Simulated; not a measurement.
Calculated with an electronic-structure code (gas phase, PBE0-D4/def2-TZVP geometries, no zero-point term in ΔE). CCSD(T)/CBS is the MP2 limit (def2-TZVPP, def2-QZVPP) plus CCSD(T) − MP2 in def2-TZVPP, frozen cores. This one scheme is used for every species. Functionals use def2-TZVPP. B3LYP here is the variant with VWN-RPA as its local correlation; programs differ in this. Each species was taken in one conformer, which may not be the lowest.

Consider the formal loss of a carbene: `FC(F)C(F)COC(F)(F)F` → `F[C]F` + `FCCOC(F)(F)F`.

CCSD(T)/CBS gives +2.64 eV.

Question: Another level gave +2.82 eV. Which?
A. B3LYP-D4/def2-TZVPP
B. PBE0-D4/def2-TZVPP
C. HF/def2-TZVPP
D. SCS-MP2/def2-TZVPP

Answer: B. PBE0-D4 2.82, B3LYP-D4 2.59, SCS-MP2/def2-TZVPP 2.66, HF/def2-TZVPP 2.30 eV.

Largest T1 diagnostic among the species: 0.017.

The D4 term adds +0.12 eV with B3LYP and +0.07 eV with PBE0; it sums over pairs of atoms, weighted by their polarisabilities, and B3LYP, whose exchange is more repulsive, gets the larger term. In def2-TZVPP, CCSD(T) changes the Hartree–Fock value by +0.29 eV (the triples alone add −0.00 eV) and MP2 changes it by +0.49 eV. From PBE to PBE0 (25 % exact exchange), in def2-TZVPP and without D4, ΔE moves by +0.16 eV.

CCSD(T)/CBS has its own doubt, a few kJ/mol and more with outer-core shells, so smaller differences from it don't rank the levels.

Wall-clock times of runs on species here (3 to 15 atoms): PBE0-D4/def2-TZVPP single point (3 runs), 0.77 to 4.4 s each on 2 to 4 threads, plus one NVIDIA H100 GPU for 2 of the runs; PBE0-D4/def2-TZVP vibrational analysis (2 runs), 4.8 s to 1.9 min each on 2 to 4 threads, plus one NVIDIA H100 GPU for one of the runs. The processor was AMD EPYC 7R13. The hosts and some GPUs were shared, and the program was a development build.
